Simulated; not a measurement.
The numbers below are computed, except where a source is named.
Radius at which the density falls to 0.001 e/bohr^3 (bohr) across the periodic table, ions of charge +1 in their NIST ground configurations, period by period with the f blocks last; some elements are not shown. Code: a radial shooting solver on a logarithmic mesh with Libxc functionals. Model: Dirac Kohn-Sham, PBEsol, spin-unpolarised, spherical densities, finite nucleus; open shells fill j = l - 1/2 first; Fermi nuclear charge, rms radius of each element as measured or else 0.836 A^(1/3) + 0.57 fm.

Li 1.86  Be 3.47  B 3.33  C 3.18  N 3.02  O 2.88  F 2.75  Ne 2.63
Mg 3.82  Al 3.89  Si 3.92  P 3.83  S 3.70  Cl 3.57  Ar 3.43
K 3.31  Ca 4.31  Sc 4.27  Ti 4.19  V 3.67  Cr 3.62  Mn 3.94  Fe 3.87  Co 3.43  Ni 3.37  Cu 3.31  Zn 3.62  Ga 3.73  Ge 3.92  As 3.93  Se 3.89  Br 3.81  Kr 3.72
Rb 3.63  Sr 4.48  Zr 4.47  Nb 4.07  Mo 3.99  Tc 4.21  Ru 3.82  Rh 3.74  Pd 3.66  Ag 3.58  Cd 3.85  In 3.98  Sn 4.18  Sb 4.23  Te 4.22  I 4.17  Xe 4.10
Cs 4.03  Ba 4.72  Lu 4.62  Hf 4.57  Ta 4.36  W 4.29  Re 4.22  Os 4.15  Ir 4.08  Pt 3.84  Au 3.78  Hg 3.89  Tl 3.94  Pb 4.13  Bi 4.20  Po 4.28  At 4.28  Rn 4.25
Fr 4.21  Ra 4.78  Lr 4.56  Rf 4.54  Db 4.49  Sg 4.43  Bh 4.36  Hs 4.29
La 4.39  Ce 4.35  Pr 4.64  Nd 4.60  Pm 4.57  Sm 4.54  Eu 4.51  Gd 4.58  Tb 4.45  Dy 4.43  Ho 4.40  Er 4.38  Tm 4.35  Yb 4.33
Ac 5.14  Th 5.09  Pa 5.03  U 4.98  Np 4.73  Pu 4.58  Am 4.54  Cm 4.80  Bk 4.46  Cf 4.42  Es 4.39  Fm 4.36  Md 4.32  No 4.29

Cost: 104 timed runs behind this took 0.02 to 2.6 s of wall time each (median 0.14 s), on one thread (processor not recorded).
